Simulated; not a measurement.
Consider the redistribution: `N#[C][GeH]([F])[Cl]` + `[F][Sn]([F])([F])[SiH3]` → `N#[C][Ge]([F])([F])[Cl]` + `[F][SnH]([F])[SiH3]`.

Gas-phase electronic energies from the program, PBE0-D4/def2-TZVP geometries. CCSD(T)/CBS is the MP2 limit (def2-TZVPP, def2-QZVPP) plus CCSD(T) − MP2 in def2-TZVPP, frozen cores. Elements past krypton have def2 core potentials. For Ge, Sn outer-core shells are correlated without core-valence functions, which leaves a few kJ/mol of doubt a bond. Scalar relativity is left out up to krypton.

| species | CCSD/def2-SVP energy (Eh) |
| --- | --- |
| `N#[C][GeH]([F])[Cl]` | -2727.54131 |
| `[F][Sn]([F])([F])[SiH3]` | -802.88479 |
| `N#[C][Ge]([F])([F])[Cl]` | -2826.52884 |
| `[F][SnH]([F])[SiH3]` | -703.89702 |

Task: Work out ΔE.

Result: ΔE = (-2826.52884) + (-703.89702) − (-2727.54131) − (-802.88479) = 0.00024 Eh = +0.2 kcal/mol. CCSD(T)/CBS gives +4.0 kcal/mol.

Largest T1 diagnostic among the species: 0.015.

From BLYP to BHLYP (50 % exact exchange), in def2-TZVPP and without D4, ΔE moves by −2.0 kcal/mol. At CCSD(T), def2-SVP lies −4.0 kcal/mol from the extrapolated value and def2-TZVPP −2.9 kcal/mol.

Wall-clock times of runs on species here (6 to 8 atoms): PBE0-D4/def2-TZVPP single point (4 runs), 1.5 to 2.4 s each; PBE0-D4/def2-TZVP vibrational analysis (4 runs), 58 to 85 s each. They ran on 4 threads of various Arm Neoverse and Intel Xeon processors. The hosts were shared, so the times are rough. The program was a development build.
